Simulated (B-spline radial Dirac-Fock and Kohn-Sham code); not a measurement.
Es²⁺ in Watson spheres of different radius

Model: ΔSCF Dirac-Fock with Breit, self-energy and vacuum polarisation, finite nucleus, configuration average. Program: a radial finite-basis atomic code. The ion, [Rn] 5f11, sits in a hollow sphere of charge Q = -2, a simple model of the Madelung potential. Inside the sphere an electron's potential energy is raised by the constant 14.40·|Q|/R eV, so binding energies fall by about that much as long as the orbitals stay inside.

| radius (Å) | 14.40 |Q|/R (eV) | 1s (eV) | 2s (eV) | 2p1/2 (eV) | 2p3/2 (eV) | 3s (eV) | 3p1/2 (eV) | 3p3/2 (eV) | 3d3/2 (eV) | 3d5/2 (eV) | 4s (eV) | 4p1/2 (eV) | 4p3/2 (eV) | 4d3/2 (eV) | 4d5/2 (eV) | 5s (eV) | 5p1/2 (eV) | 5p3/2 (eV) | 5d3/2 (eV) | 5d5/2 (eV) | 5f (eV) | 6s (eV) | 6p1/2 (eV) | 6p3/2 (eV) |
| --- | --- | --- | --- | --- | --- | --- | --- | --- | --- | --- | --- | --- | --- | --- | --- | --- | --- | --- | --- | --- | --- | --- | --- | --- |
| 1.6 | 18.00 | 138394.8 | 26794.3 | 25866.5 | 20384.9 | 6990.6 | 6568.7 | 5271.4 | 4621.1 | 4372.7 | 1890.7 | 1695.5 | 1342.0 | 1035.2 | 972.1 | 440.9 | 359.5 | 270.5 | 149.4 | 136.1 | 4.86 | 63.43 | 37.29 | 22.73 |
| 3 | 9.60 | 138402.9 | 26802.4 | 25874.6 | 20393.0 | 6998.7 | 6576.8 | 5279.5 | 4629.2 | 4380.9 | 1898.8 | 1703.6 | 1350.1 | 1043.3 | 980.2 | 449.1 | 367.6 | 278.7 | 157.6 | 144.2 | 13.00 | 71.61 | 45.46 | 30.90 |

From the smallest to the largest radius 1s moves by +8.1 eV, while the constant potential alone would give +8.4 eV; the difference comes from charge outside the sphere and its screening.

Values without a named source are computed, but for edge energies of neutral atoms, which are taken from tables.
